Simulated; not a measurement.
Ge2C5 (the lowest singlet isomer of a short search). Charge 0, multiplicity 1. Geometry r2SCAN-D4/def2-SVP, basis def2-TZVP.

Cartesian coordinates in Å:
```
Ge -1.620 -0.052 1.656
Ge -1.954 -0.601 -1.091
C 0.862 -0.032 -1.221
C 0.153 0.339 1.754
C -0.271 -0.360 -1.736
C 1.121 0.394 0.907
C 1.709 0.312 -0.270
```

```json
{"run": "A", "HOMO (eV)": "-7.50", "LUMO (eV)": "-2.78"}
{"run": "B", "HOMO (eV)": "-5.89", "LUMO (eV)": "-4.13"}
{"run": "C", "HOMO (eV)": "-6.09", "LUMO (eV)": "-4.20"}
{"run": "D", "HOMO (eV)": "-8.23", "LUMO (eV)": "-1.95"}
{"run": "E", "HOMO (eV)": "-6.41", "LUMO (eV)": "-3.74"}
{"run": "F", "HOMO (eV)": "-6.60", "LUMO (eV)": "-3.63"}
```

B3LYP takes the VWN-RPA correlation. The structure comes from a short search, and lower isomers may exist.

**Question.** The runs used B3LYP, CAM-B3LYP, PBE, PBE0, r2SCAN, ωB97M-V. Estimate which is which.

**Answer.** A CAM-B3LYP (range-separated); B PBE (0 % exact exchange); C r2SCAN (0 % exact exchange); D ωB97M-V (range-separated); E B3LYP (20 % exact exchange); F PBE0 (25 % exact exchange). Exact exchange lowers occupied and raises empty levels; among semilocal functionals meta-GGAs tend to open the gap a little, and such runs are hard to tell apart. The gap grows from 1.76 eV (PBE) to 6.27 eV (ωB97M-V). The restricted singlet is unstable towards broken spin symmetry in Hartree–Fock (as tested in another run); at CAM-B3LYP-D4/def2-TZVP, PBE-D4/def2-TZVP, r2SCAN-D4/def2-TZVP, ωB97M-V/def2-TZVP and others this wasn't settled.

Run times: 6 timed runs behind this (inputs of 7 atoms) needed 3.4 to 20 s of wall time each (median 7.8 s), on 4 threads of Arm Neoverse V1. Among them: PBE-D4/def2-TZVP single point, 3.4 s; B3LYP-D4/def2-TZVP single point, 6 s; CAM-B3LYP-D4/def2-TZVP single point, 7.5 s; r2SCAN-D4/def2-TZVP single point, 8 s; wB97M-V/def2-TZVP single point, 20 s. The times give a sense of scale, and aren't a controlled comparison. The hosts were shared with other jobs. The program was a development build.
